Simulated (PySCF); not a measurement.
This PySCF input asks for the NMR shieldings of SMILES C#CB[C@H]([GeH3])[CH2][GeH3], C4H11BGe2; the geometry comes from GFN2-xTB.

```python
import basis_set_exchange as bse
import numpy as np
from pyscf import gto, dft
from pyscf.prop import nmr

atoms = """
C     0.004125    3.459705    0.777680
C    -0.168354    2.454356    0.134572
B    -0.375721    1.192487   -0.656996
C     0.332166   -0.115540   -0.191982
Ge    2.192800    0.045579   -0.917068
C    -0.257971   -1.432364   -0.689640
Ge   -2.009089   -1.795886    0.140895
H     0.149599    4.341249    1.333664
H    -1.013296    1.218484   -1.641936
H     0.461214   -0.152856    0.895489
H     2.958622    1.228016   -0.406444
H     2.951911   -1.199513   -0.544491
H     2.209199    0.106226   -2.415497
H     0.415308   -2.269102   -0.468078
H    -0.378400   -1.403122   -1.775271
H    -2.629520   -3.064628   -0.363416
H    -2.971440   -0.680253   -0.115056
H    -1.879913   -1.926521    1.627160
"""
names = dict.fromkeys(["C", "B", "Ge", "H"], "pcSseg-1")
basis = {el: gto.basis.parse(bse.get_basis(n, elements=[el], fmt="nwchem")) for el, n in names.items()}
mol = gto.M(atom=atoms, basis=basis, charge=0, verbose=0)
mf = dft.RKS(mol, xc="PBE0")
mf.grids.level = 2
mf.grids.alignment = dft.numint.BLKSIZE   # the property module wants whole blocks of grid points
mf.conv_tol = 1e-9
mf.kernel()

calc = nmr.RKS(mf)   # GIAO
C = mf.mo_coeff
Co = C[:, mf.mo_occ > 0]
resp = mf.gen_response(singlet=True, hermi=2)
def vind(x):   # induced exchange potential for any number of trial vectors
    d = np.einsum("pi,xij,qj->xpq", C, 2 * x.reshape(-1, C.shape[1], Co.shape[1]), Co, optimize=True)
    return np.einsum("xpq,pi,qj->xij", resp(d - d.transpose(0, 2, 1)), C, Co, optimize=True).ravel()
mo1, _ = nmr.rhf.solve_mo1(calc, with_cphf=vind)
sigma = calc.kernel(mo1)
for i, s in enumerate(sigma):   # ppm
    print("%2d %-2s %9.2f" % (i, mol.atom_pure_symbol(i), np.trace(s) / 3))
```

Question: What does it print?

Answer: 
```
 0 C      55.96
 1 C      87.96
 2 B      35.63
 3 C     144.40
 4 Ge   1548.84
 5 C     170.77
 6 Ge   1544.27
 7 H      27.28
 8 H      25.18
 9 H      29.11
10 H      27.84
11 H      27.97
12 H      28.15
13 H      30.33
14 H      29.96
15 H      27.96
16 H      28.45
17 H      28.27
```

These numbers come from an equivalent density-fitted implementation of the same equations, which agrees with the script to about 0.01 ppm for H and up to a few tenths of a ppm for heavy atoms, so last digits may differ.

Relativistic effects, spin–orbit coupling among them, are left out; they matter for Ge and for the light atoms bonded to it.

Size and cost of the density-fitted run: 222 basis functions, 55 s wall time on 1 thread of an Arm Neoverse V1, shared host; peak memory 0.95 GiB.
